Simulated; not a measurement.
A series at Sn: from `[CH3][Sn]([CH3])([CH3])[Cl]`, ligands are replaced one by one, each step taking up HCl and setting free CH₄; n counts the steps. PBE0-D4/def2-TZVP geometries.

CBS adds triple-zeta CCSD(T) − MP2 to the MP2 limit, frozen cores; atoms without spin–orbit coupling. Elements past krypton have def2 core potentials. Outer-core shells of Sn are correlated without core-valence functions. Spin–orbit coupling is left out.

| n | molecule | atomization energy, CCSD(T)/CBS (kJ/mol) |
| --- | --- | --- |
| 0 | `[CH3][Sn]([CH3])([CH3])[Cl]` | 4979.3 |
| 1 | `[CH3][Sn]([CH3])([Cl])[Cl]` | 3788.2 |
| 2 | `[CH3][Sn]([Cl])([Cl])[Cl]` | 2575.4 |
| 3 | `[Cl][Sn]([Cl])([Cl])[Cl]` | ? |

By hand: fit a straight line y = ȳ + b (n − n̄) to the 3 given rows and predict n = 3.

n̄ = 1.000, ȳ = 3780.97; Σ(n − n̄)(y − ȳ) = -2403.90, Σ(n − n̄)² = 2.000, so b = -1201.95 kJ/mol a step. Prediction: 3780.97 + (-1201.95) × (2.000) = 1377.1 kJ/mol.

By hand: compare with the computed value, 1340.4 kJ/mol, and give the steps along the whole series.

The line misses by -36.7 kJ/mol (computed minus predicted). Steps: -1191.1, -1212.8, -1235.0 kJ/mol.

The steps differ by up to 43.9 kJ/mol, small against a whole step but well beyond the method's doubt, so the ligands' effects don't simply add. The miss is 1.0 % of the series' range. The energies themselves are unsure by some kJ/mol a bond, though much of that is common to the series.

Wall-clock times of runs on species here (5 to 14 atoms): PBE0-D4/def2-TZVP relaxation (4 runs), 13 to 26 s each on 2 to 4 threads, plus one NVIDIA H100 GPU for 2 of the runs; PBE0-D4/def2-TZVP vibrational analysis (3 runs), 2.1 to 2.9 min each on 2 to 4 threads, plus one NVIDIA H100 GPU for 2 of the runs. They ran on various AMD EPYC, Arm Neoverse and Intel Xeon processors. The hosts and some GPUs were shared, and the program was a development build.
